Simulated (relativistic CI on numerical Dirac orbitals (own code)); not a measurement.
## Cf5+: 5f valence photoemission

Computed with this model: Dirac-Coulomb-Breit CI, KLI orbitals optimised for each configuration, model QED, valence Slater integrals scaled by 0.7, multiplet model of photoemission in the sudden approximation; configurations [Rn] 5f7 → [Rn] 5f6; 300 K; Lorentzian 0.28 eV and Gaussian 0.3 eV FWHM. Energies are those of the free ion, without screening or charge transfer. The energies are binding energies and can lie tens of eV above those of solids. S is read from ⟨S²⟩ = S(S + 1).

Field parameters in Wybourne normalisation. The field is a parameter set, without covalency.

free ion: ground-state S = 3.09, centroid 74.27 eV. Peaks (eV, height): 72.0 (9), 72.9 (18), 73.6 (30), 74.5 (100), 75.3 (18).

D4h, B20 = -3260, B40 = -4290, B44 = -3050, B60 = 2760, B64 = -1680 cm⁻¹: ground-state S = 3.08, centroid 74.26 eV. Peaks (eV, height): 72.0 (9), 72.9 (19), 74.5 (100), 75.3 (21).

Strongest unbroadened transitions for free ion:

| Energy (eV) | Relative strength |
| --- | --- |
| 71.96 | 18.3 |
| 72.87 | 37.1 |
| 73.56 | 55.0 |
| 74.05 | 70.2 |
| 74.42 | 86.2 |
| 74.52 | 85.5 |
| 74.54 | 1.4 |
| 74.65 | 100.0 |
| 75.35 | 28.8 |
| 75.43 | 1.7 |
| 76.12 | 2.9 |
| 76.14 | 0.5 |
| 76.15 | 0.9 |
| 76.55 | 5.5 |
| 76.61 | 0.5 |
| 76.71 | 0.4 |
| 77.24 | 1.1 |
| 78.31 | 0.5 |
